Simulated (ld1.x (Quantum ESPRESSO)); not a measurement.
Plane-wave convergence, TM potential for At

| Property | Result |
| --- | --- |
| Element | At (Z = 85) |
| Generator | ld1.x (Quantum ESPRESSO) 7.5 |
| Type | norm-conserving Troullier–Martins (Kleinman–Bylander form) |
| Functional | revPBE |
| Relativity | scalar-relativistic |
| Frozen core | [Xe] 4f14 |
| Valence charge | 17 |
| Reference configuration | 5d10 6s2 6p5 |
| Partial waves | 6p (bound): rc 1.90 bohr; 5d (bound): rc 1.80 bohr; 6s (bound): rc 1.75 bohr |
| Local potential | the s channel |
| Core correction | a·sin(br)/r model core inside 1.00 bohr |

The pseudo-atom Hamiltonian at the reference potential is diagonalised in spherical Bessel functions j_l(qr) that vanish at 20 bohr, with q² up to the cutoff. All-electron valence levels (Ry): 6p -0.4863, 5d -2.9092, 6s -1.4191.

Task: How do the lowest levels (Ry) of each channel move with the cutoff, and are there ghosts?

Result:

```tsv
cutoff (Ry)	p #1	d #1	s #1	f #1	Σ f·Δε (mRy)
8	-0.4685	-0.2424	-1.3307	0.1115	26934.4
18	-0.4797	-1.3559	-1.4010	0.1115	15603.3
35	-0.4857	-2.7036	-1.4179	0.1115	2062.4
55	-0.4862	-2.9060	-1.4188	0.1115	34.0
90	-0.4863	-2.9091	-1.4191	0.1115	2.0
140	-0.4863	-2.9092	-1.4191	0.1115	0.0
400	-0.4863	-2.9092	-1.4191	0.1115	0.0
```

Result: no extra level below or beside the all-electron valence levels (p, d, s, f tested); 10 mRy is reached at 70 Ry and 1 mRy at 110 Ry.

Time and hardware: the calculation behind this took 1.4 s of wall time on one thread (processor not recorded).
